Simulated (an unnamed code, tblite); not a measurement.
Two members of one family (Series NiX2(CO)2), computed with the unnamed code in the gas phase. The two geometries come from different levels. HOMO and LUMO are taken over both spins. Singlets are spin-restricted. The spins of the ions were chosen, not always searched. Names give formal oxidation states. A dash marks a value that wasn't run or was left out as unsound. The structures are stationary points that may keep the symmetry of their start. Remarks come from the PBE and PBE0 runs and from stability tests at other levels; not every state was tested. HOMO above LUMO (over both spins in singlets and doublets, within one spin in higher multiplets; at PBE or PBE0), or a gap under 0.15 eV within one spin, warns that the state may not be the lowest or that an electron is smeared out.

First: NiCl2(CO)2 (triplet, charge 0, B3LYP-D4/def2-SVP geometry; oxidised ion quartet).

Cartesian coordinates in Å:
```
Ni 0.092 -0.592 0.186
Cl -0.726 -0.850 2.198
Cl 1.113 -1.718 -1.386
C -1.351 0.087 -0.972
O -2.193 0.307 -1.688
C 1.191 0.980 0.633
O 1.873 1.786 1.029
```

```csv
level,HOMO (eV),LUMO (eV),gap (eV),vertical IE (eV)
PBE-D4/def2-SVP,-6.12,-5.56,0.55,–
PBE-D4/def2-TZVP,-6.50,-5.93,0.57,9.38
r2SCAN-D4/def2-TZVP,-6.90,-5.58,1.32,9.66
PBE0-D4/def2-TZVP,-8.01,-4.03,3.98,9.95
ωB97M-V/def2-TZVP,-10.21,-1.72,8.50,–
```

Metal–donor distances: 2 × Cl 2.19 Å, 2 × C 1.97 Å. The relaxed singlet lies at -0.81 eV (PBE-D4/def2-TZVP) to -0.23 eV (ωB97M-V/def2-TZVP) from the triplet. Remarks: singlet lower at PBE0.

Second: trans-NiH2(CO)2 (singlet, charge 0, PBE-D4/def2-SVP geometry).

```xyz
7

Ni   -0.0090    0.0013   -0.0007
H     0.0226   -1.4854    0.2633
C    -0.0519    0.3064    1.7261
O    -0.0742    0.5068    2.8605
H    -0.0416    1.4879   -0.2647
C     0.0539   -0.3067   -1.7253
O     0.1004   -0.5102   -2.8593
```

Estimate how these quantities change from the first to the second (second minus first).


```
              level  Δ HOMO (eV)  Δ LUMO (eV)  Δ gap (eV)  Δ vertical IE (eV)
    PBE-D4/def2-SVP         0.26         2.10        1.83                   –
   PBE-D4/def2-TZVP         0.27         2.25        1.98                0.59
r2SCAN-D4/def2-TZVP         0.49         2.01        1.51                0.13
  PBE0-D4/def2-TZVP        -0.02         1.31        1.33               -0.44
  ωB97M-V/def2-TZVP         0.17         1.17        1.00                   –
```

Metal–donor distances: 2 × H 1.51 Å, 2 × C 1.75 Å. The relaxed triplet lies at 1.24 eV (BHLYP-D4/def2-TZVP) to 2.28 eV (PBE-QIDH/def2-TZVP) from the singlet. Remarks: gap within one spin near zero at PBE or PBE0 (+1 doublet).

Run times: 81 timed runs behind this (inputs of 7 atoms) took up to 77 s of wall time each (median 7 s), on 1 to 4 threads of Arm Neoverse V1 or Intel Xeon Platinum 8375C. Among them: PBE-D4/def2-SVP single point in the unnamed code (2 runs), 1.5 to 2.7 s each on 2 to 4 threads; B3LYP-D4/def2-TZVP single point in the unnamed code (2 runs), 4.7 to 10 s each on 2 threads; PBE-D4/def2-SVP relaxation in the unnamed code, 9.5 s on 2 threads; B97M-V/def2-TZVP single point in the unnamed code (2 runs), 10 to 15 s each on 2 threads; wB97M-V/def2-TZVP single point in the unnamed code (4 runs), 13 to 77 s each on 2 to 4 threads; B3LYP-D4/def2-SVP relaxation in the unnamed code, 31 s on 4 threads. Each time covers all that its run computed. The hosts were shared with other jobs. The unnamed code was a development build.
